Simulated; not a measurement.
Two isomers of C7H14O: A = `CCCCCCC=O`, B = `C[C@H]1CC[C@@H](O)CC1`.

Computed with an electronic-structure code on PBE0-D4/def2-TZVP structures; ΔE is electronic, products minus reactants. CBS: MP2 limit from def2 TZ/QZ plus the TZ coupled-cluster correction, frozen cores. DFT in def2-TZVPP. B3LYP here is the variant with VWN-RPA as its local correlation; programs differ in this. One conformer a species, not always the lowest.

**Question.** Which isomer does CCSD(T)/CBS put lower? Give the gap. (Best estimate.)

**Answer.** Computed: B, by 57.9 kJ/mol.

**Question.** Give E(B) − E(A) in kJ/mol with B3LYP, MP2/def2-TZVPP, CCSD(T)/def2-TZVPP, B3LYP-D4, CCSD/def2-TZVPP, LDA (SPW92), PBE0-D4. (An estimate is asked.)

**Answer.** The calculation gave: B3LYP -24.9, MP2/def2-TZVPP -62.7, CCSD(T)/def2-TZVPP -54.1, B3LYP-D4 -38.8, CCSD/def2-TZVPP -53.1, LDA (SPW92) -90.7, PBE0-D4 -62.0. None reverses the order clearly.

Largest T1 diagnostic: 0.011.

In def2-TZVPP, CCSD(T) changes the Hartree–Fock value by −32.6 kJ/mol (the triples alone add −1.0 kJ/mol) and MP2 changes it by −41.2 kJ/mol. At CCSD(T), def2-SVP lies +12.5 kJ/mol from the extrapolated value and def2-TZVPP +3.8 kJ/mol.

Wall-clock times of runs on species here (22 atoms): CCSD(T)/def2-SVP single point (2 runs), 2.5 to 2.6 s each; CCSD(T)/def2-TZVPP single point (2 runs), 25 to 32 s each. They ran on one NVIDIA H100 GPU, with 2 threads of AMD EPYC 7R13. The hosts and some GPUs were shared, so the times are rough. The program was a development build.
